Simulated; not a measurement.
Question: Coulomb parameter of the 5d shell of the tantalum ion Ta2+ in the model configuration [Xe] 4f14 5d1.5 6p1.5, as a second difference U = [E(n + 0.5) + E(n - 0.5) - 2 E(n)] / (0.5)^2 with all orbitals relaxed. "Bare": the charge of the atom changes with n. "Screened": the 6p shell takes up the change at fixed total charge, which measures U(5d,5d) + U(6p,6p) - 2 U(5d,6p). All-electron calculation, Dirac Kohn-Sham, PBEsol, spin-unpolarised, spherical densities, finite nucleus; open shells are shared between the two j in proportion to 2j + 1; Fermi nuclear charge, rms radius 5.3507 fm. Program: a radial shooting solver on a logarithmic mesh with Libxc functionals. Estimate both.

Answer: U(bare) = 10.628 eV, U(screened by 6p) = 1.630 eV.

Cost: 5 timed runs behind this needed 0.2 to 0.21 s of wall time each (median 0.2 s), on one thread (processor not recorded).
